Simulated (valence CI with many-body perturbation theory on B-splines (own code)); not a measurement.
**Forbidden lines of Cm¹³⁺**

Method: relativistic CI+MBPT: five valence electrons over a frozen Dirac-Fock core [Xe] 4f14 5d10, a basis of 7 s, 7 p, 7 d, 7 f, 4 g, 2 h functions for each j, with the one-electron correlation potential Σ1, the two-electron term Σ2, the three-electron term Σ3, Breit, model QED; selected CI, second order for the rest, scaled by the run's own slope (own B-spline code, finite nucleus).

No measured levels were compared; by estimate terms of the open shell hold to a few per cent of their energy, and close levels can change places; configurations with another count of f electrons can be misplaced by thousands of cm⁻¹. Among the levels kept, up to 1600 cm⁻¹ of a level comes from second order outside the variational space, and about a tenth of that is noise between levels of different J, which matters for small intervals.

Lines 51 to 100 of 120 in falling wavelength, among levels below 385840 cm⁻¹, chosen from the decays that carry over 1 % of a level's rate. Wavelengths and rates use the calculated energies, so an error of 2000 cm⁻¹ moves a line at 296.6 nm by 5.9 % and its rate by three times that or more. Electric multipoles are in the length gauge, E1 and E2 with the static RPA response of the core. Weak lines are less certain than strong ones. Lines between different terms over intervals too small for the method are left out, as are lines whose strength nearly cancels. Branching is blank where the lifetime is uncertain.

Levels are named by their leading jj configuration (3d3/2^4 stands for four electrons in 3d with j = 3/2), which in mixed levels can hold well under half, so a name can repeat and another be missing. Letters in brackets count levels of one name in rising energy.

| λ vac (nm) | Upper | Lower | Type | A (s⁻¹) | Branch % |
| --- | --- | --- | --- | --- | --- |
| 296.6 | (5f7/2^2 6s^2 6p1/2) J=5/2 | (5f5/2 5f7/2 6s^2 6p1/2) J=5/2 [a] | M1 | 5.96e+01 | 16.9 |
| 294.3 | (5f7/2^2 6s^2 6p1/2) J=3/2 | (6s^2 6p1/2^2 6p3/2) J=3/2 | M1 | 1.12e+02 | 36.0 |
| 291.5 | (5f7/2^2 6s^2 6p1/2) J=11/2 | (5f5/2^2 6s^2 6p1/2) J=9/2 | M1 | 1.24e+01 | 19.1 |
| 280.4 | (5f5/2 5f7/2 6s^2 6p1/2) J=3/2 [b] | (5f5/2^2 6s^2 6p1/2) J=3/2 | M1 | 1.87e+01 | 4.6 |
| 275.8 | (5f7/2^2 6s^2 6p1/2) J=5/2 | (5f5/2 5f7/2 6s^2 6p1/2) J=7/2 [a] | M1 | 5.21e+01 | 14.8 |
| 272.8 | (5f7/2^2 6s^2 6p1/2) J=1/2 | (5f5/2 5f7/2 6s^2 6p1/2) J=3/2 [b] | M1 | 1.48e+02 |  |
| 265.8 | (5f5/2 5f7/2 6s^2 6p1/2) J=3/2 [b] | (5f5/2^2 6s^2 6p1/2) J=5/2 | M1 | 7.97e+00 | 2.0 |
| 227.3 | (5f7/2^2 6s^2 6p1/2) J=3/2 | (5f5/2^2 6s^2 6p1/2) J=3/2 | M1 | 1.43e+01 | 4.6 |
| 223.7 | (5f7/2^2 6s^2 6p1/2) J=1/2 | (5f5/2 5f7/2 6s^2 6p1/2) J=1/2 | M1 | 1.78e+02 |  |
| 222.6 | (5f7/2^2 6s^2 6p1/2) J=5/2 | (5f5/2^2 6s^2 6p1/2) J=3/2 | M1 | 7.33e+00 | 2.1 |
| 214.3 | (5f7/2^2 6s^2 6p1/2) J=9/2 | (5f5/2^2 6s^2 6p1/2) J=9/2 | M1 | 6.98e+00 | 2.2 |
| 213.4 | (5f7/2^2 6s^2 6p1/2) J=5/2 | (5f5/2^2 6s^2 6p1/2) J=5/2 | M1 | 5.50e+00 | 1.6 |
| 211.9 | (5f7/2^2 6s^2 6p1/2) J=1/2 | (5f5/2 5f7/2 6s^2 6p1/2) J=3/2 [a] | M1 | 7.88e+01 |  |
| 207.2 | (5f5/2^2 6s^2 6p1/2) J=9/2 | (5f7/2 6s^2 6p1/2^2) J=7/2 | M1 | 3.94e-01 | 10.5 |
| 198.2 | (5f5/2 5f7/2 6s^2 6p1/2) J=11/2 [b] | (5f5/2^2 6s^2 6p1/2) J=9/2 | M1 | 1.82e+01 |  |
| 165.6 | (5f5/2^2 6s^2 6p1/2) J=5/2 | (5f7/2 6s^2 6p1/2^2) J=7/2 | M1 | 1.20e+01 | 17.8 |
| 162.3 | (5f5/2^2 6s^2 6p1/2) J=7/2 | (5f7/2 6s^2 6p1/2^2) J=7/2 | M1 | 1.09e+01 | 6.4 |
| 160.5 | (5f7/2^2 6s^2 6p1/2) J=1/2 | (6s^2 6p1/2^2 6p3/2) J=3/2 | M1 | 1.44e+02 |  |
| 160.4 | (5f5/2^2 6s^2 6p1/2) J=3/2 | (5f7/2 6s^2 6p1/2^2) J=7/2 | E2 | 1.30e+01 | 19.8 |
| 147.5 | (5f5/2^2 6s^2 6p1/2) J=9/2 | (5f5/2 6s^2 6p1/2^2) J=5/2 | E2 | 3.36e+00 | 89.4 |
| 144.9 | (5f5/2 5f7/2 6s^2 6p1/2) J=9/2 [a] | (5f7/2 6s^2 6p1/2^2) J=7/2 | E2 | 5.83e+00 | 14.4 |
| 138.3 | (5f7/2^2 6s^2 6p1/2) J=1/2 | (5f5/2^2 6s^2 6p1/2) J=3/2 | M1 | 1.09e+02 |  |
| 138.2 | (6s^2 6p1/2^2 6p3/2) J=3/2 | (5f7/2 6s^2 6p1/2^2) J=7/2 | E2 | 2.71e+01 | 18.4 |
| 136.0 | (5f5/2 5f7/2 6s^2 6p1/2) J=5/2 [a] | (5f7/2 6s^2 6p1/2^2) J=7/2 | E2 | 1.11e+01 | 7.8 |
| 128.9 | (5f5/2 5f7/2 6s^2 6p1/2) J=9/2 [b] | (5f7/2 6s^2 6p1/2^2) J=7/2 | E2 | 4.36e+01 | 33.5 |
| 128.9 | (5f5/2 5f7/2 6s^2 6p1/2) J=9/2 [b] | (5f7/2 6s^2 6p1/2^2) J=7/2 | M1 | 2.14e+00 | 1.6 |
| 125.2 | (5f5/2^2 6s^2 6p1/2) J=5/2 | (5f5/2 6s^2 6p1/2^2) J=5/2 | E2 | 3.84e+01 | 57.0 |
| 125.2 | (5f5/2^2 6s^2 6p1/2) J=5/2 | (5f5/2 6s^2 6p1/2^2) J=5/2 | M1 | 1.70e+01 | 25.2 |
| 123.3 | (5f5/2^2 6s^2 6p1/2) J=7/2 | (5f5/2 6s^2 6p1/2^2) J=5/2 | E2 | 1.02e+02 | 60.0 |
| 123.3 | (5f5/2^2 6s^2 6p1/2) J=7/2 | (5f5/2 6s^2 6p1/2^2) J=5/2 | M1 | 5.51e+01 | 32.5 |
| 122.2 | (5f5/2^2 6s^2 6p1/2) J=3/2 | (5f5/2 6s^2 6p1/2^2) J=5/2 | E2 | 3.37e+01 | 51.3 |
| 122.2 | (5f5/2^2 6s^2 6p1/2) J=3/2 | (5f5/2 6s^2 6p1/2^2) J=5/2 | M1 | 1.91e+01 | 29.0 |
| 121.3 | (5f5/2 5f7/2 6s^2 6p1/2) J=7/2 [b] | (5f7/2 6s^2 6p1/2^2) J=7/2 | E2 | 7.49e+01 | 28.4 |
| 121.3 | (5f5/2 5f7/2 6s^2 6p1/2) J=7/2 [b] | (5f7/2 6s^2 6p1/2^2) J=7/2 | M1 | 4.73e+00 | 1.8 |
| 121.1 | (5f7/2^2 6s^2 6p1/2) J=11/2 | (5f7/2 6s^2 6p1/2^2) J=7/2 | E2 | 2.46e+01 | 38.1 |
| 114.3 | (5f5/2 5f7/2 6s^2 6p1/2) J=3/2 [a] | (5f7/2 6s^2 6p1/2^2) J=7/2 | E2 | 2.04e+01 | 6.4 |
| 112.9 | (5f5/2 5f7/2 6s^2 6p1/2) J=9/2 [a] | (5f5/2 6s^2 6p1/2^2) J=5/2 | E2 | 6.79e-01 | 1.7 |
| 110.5 | (5f5/2 5f7/2 6s^2 6p1/2) J=7/2 [a] | (5f5/2 6s^2 6p1/2^2) J=5/2 | M1 | 2.36e+02 | 89.5 |
| 110.3 | (5f5/2 5f7/2 6s^2 6p1/2) J=5/2 [b] | (5f7/2 6s^2 6p1/2^2) J=7/2 | M1 | 1.88e+02 | 34.5 |
| 110.3 | (5f5/2 5f7/2 6s^2 6p1/2) J=5/2 [b] | (5f7/2 6s^2 6p1/2^2) J=7/2 | E2 | 9.52e+01 | 17.5 |
| 109.1 | (5f7/2^2 6s^2 6p1/2) J=7/2 | (5f7/2 6s^2 6p1/2^2) J=7/2 | M1 | 2.37e+02 | 47.8 |
| 108.9 | (6s^2 6p1/2^2 6p3/2) J=3/2 | (5f5/2 6s^2 6p1/2^2) J=5/2 | E2 | 1.10e+02 | 75.0 |
| 107.5 | (5f5/2 5f7/2 6s^2 6p1/2) J=5/2 [a] | (5f5/2 6s^2 6p1/2^2) J=5/2 | M1 | 1.07e+02 | 75.2 |
| 107.5 | (5f5/2 5f7/2 6s^2 6p1/2) J=5/2 [a] | (5f5/2 6s^2 6p1/2^2) J=5/2 | E2 | 3.38e+00 | 2.4 |
| 105.4 | (5f7/2^2 6s^2 6p1/2) J=9/2 | (5f7/2 6s^2 6p1/2^2) J=7/2 | M1 | 5.73e+01 | 17.6 |
| 105.4 | (5f7/2^2 6s^2 6p1/2) J=9/2 | (5f7/2 6s^2 6p1/2^2) J=7/2 | E2 | 8.20e+00 | 2.5 |
| 103.0 | (5f5/2 5f7/2 6s^2 6p1/2) J=9/2 [b] | (5f5/2 6s^2 6p1/2^2) J=5/2 | E2 | 3.47e+00 | 2.7 |
| 102.0 | (5f5/2 5f7/2 6s^2 6p1/2) J=3/2 [b] | (5f7/2 6s^2 6p1/2^2) J=7/2 | E2 | 2.57e+02 | 63.6 |
| 101.3 | (5f5/2 5f7/2 6s^2 6p1/2) J=11/2 [b] | (5f7/2 6s^2 6p1/2^2) J=7/2 | E2 | 7.42e+01 |  |
| 98.09 | (5f5/2 5f7/2 6s^2 6p1/2) J=7/2 [b] | (5f5/2 6s^2 6p1/2^2) J=5/2 | M1 | 6.28e+01 | 23.8 |

The calculation behind this took 20 min on one thread of Intel Xeon at 2.3 GHz. The host was shared with other jobs.
